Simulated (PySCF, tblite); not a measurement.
Isomers of C6H9OSi (doublet state). Method: GFN2-xTB as coded in tblite; computed harmonic values from a numerical Hessian at the method's own geometry, unscaled. Against measured fundamentals such values can be off by several per cent, at times by over 20. Modes of hydrogen on silicon can be 10 to 20 % off. One conformer each. Open shells enter through the occupations alone, without spin polarisation, and single modes of such species can be off by tens of per cent.

Electronic energies: B3LYP/pcH-1 single points on the GFN2-xTB geometries (PySCF, gas phase).

| SMILES | electronic energy, lowest = 0 (kJ/mol) |
| --- | --- |
| [CH2]Cc1coc([SiH3])c1 | 60.6 |
| CCc1coc([SiH2])c1 | 0.0 |
| C#C[C@@H]([SiH3])[C@@H]([CH2])C=O | 226.9 |
| C#C[C@@H]([SiH2])[C@@H](C)C=O | 211.5 |
| C#C[C]([SiH3])[C@H](C)C=O | 138.2 |
| C#C[C@H]([SiH3])[C](C)C=O | 120.5 |

Question: How do GFN2-xTB zero-point energies change the relative energies?

Answer: 
```json
{"SMILES": "CCc1coc([SiH2])c1", "ZPE (kJ/mol)": "338.5", "of it from modes above 1550 cm⁻¹": "165.9", "electronic (kJ/mol)": "0.0", "with ZPE, lowest = 0 (kJ/mol)": "0.0", "lowest mode (cm⁻¹)": "38", "rings": "1"}
{"SMILES": "[CH2]Cc1coc([SiH3])c1", "ZPE (kJ/mol)": "322.1", "of it from modes above 1550 cm⁻¹": "161.2", "electronic (kJ/mol)": "60.6", "with ZPE, lowest = 0 (kJ/mol)": "44.2", "lowest mode (cm⁻¹)": "39", "rings": "1"}
{"SMILES": "C#C[C@H]([SiH3])[C](C)C=O", "ZPE (kJ/mol)": "316.0", "of it from modes above 1550 cm⁻¹": "172.5", "electronic (kJ/mol)": "120.5", "with ZPE, lowest = 0 (kJ/mol)": "98.0", "lowest mode (cm⁻¹)": "59", "rings": "0"}
{"SMILES": "C#C[C]([SiH3])[C@H](C)C=O", "ZPE (kJ/mol)": "316.4", "of it from modes above 1550 cm⁻¹": "172.9", "electronic (kJ/mol)": "138.2", "with ZPE, lowest = 0 (kJ/mol)": "116.1", "lowest mode (cm⁻¹)": "53", "rings": "0"}
{"SMILES": "C#C[C@@H]([SiH2])[C@@H](C)C=O", "ZPE (kJ/mol)": "325.4", "of it from modes above 1550 cm⁻¹": "167.1", "electronic (kJ/mol)": "211.5", "with ZPE, lowest = 0 (kJ/mol)": "198.3", "lowest mode (cm⁻¹)": "50", "rings": "0"}
{"SMILES": "C#C[C@@H]([SiH3])[C@@H]([CH2])C=O", "ZPE (kJ/mol)": "311.4", "of it from modes above 1550 cm⁻¹": "174.4", "electronic (kJ/mol)": "226.9", "with ZPE, lowest = 0 (kJ/mol)": "199.7", "lowest mode (cm⁻¹)": "41", "rings": "0"}
```

The zero-point energies span 27.1 kJ/mol, from `C#C[C@@H]([SiH3])[C@@H]([CH2])C=O` to `CCc1coc([SiH2])c1`. The order is unchanged.

Question: And how do the electronic energies of GFN2-xTB itself compare?

Answer: `CCc1coc([SiH2])c1` 0.0; `[CH2]Cc1coc([SiH3])c1` 87.0; `C#C[C@H]([SiH3])[C](C)C=O` 180.1; `C#C[C]([SiH3])[C@H](C)C=O` 203.9; `C#C[C@@H]([SiH2])[C@@H](C)C=O` 234.5; `C#C[C@@H]([SiH3])[C@@H]([CH2])C=O` 315.6 kJ/mol, lowest = 0. Against the energies above, taken from the same isomer `CCc1coc([SiH2])c1`, the largest difference is 88.7 kJ/mol.

Question: What do entropy and thermal enthalpy add at 298.15 K and 1 bar (rigid rotor, harmonic oscillator, one conformer each)?

Answer: 
```json
{"SMILES": "CCc1coc([SiH2])c1", "point group": "C1", "symmetry number": "1", "S (J/(mol K))": "405.0", "H − H(0) (kJ/mol)": "27.31", "ZPE + H − H(0) − TS (kJ/mol)": "245.1"}
{"SMILES": "[CH2]Cc1coc([SiH3])c1", "point group": "C1", "symmetry number": "1", "S (J/(mol K))": "421.0", "H − H(0) (kJ/mol)": "28.75", "ZPE + H − H(0) − TS (kJ/mol)": "225.3"}
{"SMILES": "C#C[C@H]([SiH3])[C](C)C=O", "point group": "C1", "symmetry number": "1", "S (J/(mol K))": "429.7", "H − H(0) (kJ/mol)": "31.34", "ZPE + H − H(0) − TS (kJ/mol)": "219.2"}
{"SMILES": "C#C[C]([SiH3])[C@H](C)C=O", "point group": "C1", "symmetry number": "1", "S (J/(mol K))": "434.2", "H − H(0) (kJ/mol)": "31.68", "ZPE + H − H(0) − TS (kJ/mol)": "218.6"}
{"SMILES": "C#C[C@@H]([SiH2])[C@@H](C)C=O", "point group": "C1", "symmetry number": "1", "S (J/(mol K))": "416.2", "H − H(0) (kJ/mol)": "29.77", "ZPE + H − H(0) − TS (kJ/mol)": "231.0"}
{"SMILES": "C#C[C@@H]([SiH3])[C@@H]([CH2])C=O", "point group": "C1", "symmetry number": "1", "S (J/(mol K))": "435.1", "H − H(0) (kJ/mol)": "31.65", "ZPE + H − H(0) − TS (kJ/mol)": "213.3"}
```

S holds R ln(2S + 1) for the spin.

Wall-clock times with 17 atoms in the input: PySCF (6 runs), 1.7 to 2.8 min each. They ran on one thread of various Arm Neoverse and Intel Xeon processors. The hosts were shared with other jobs.
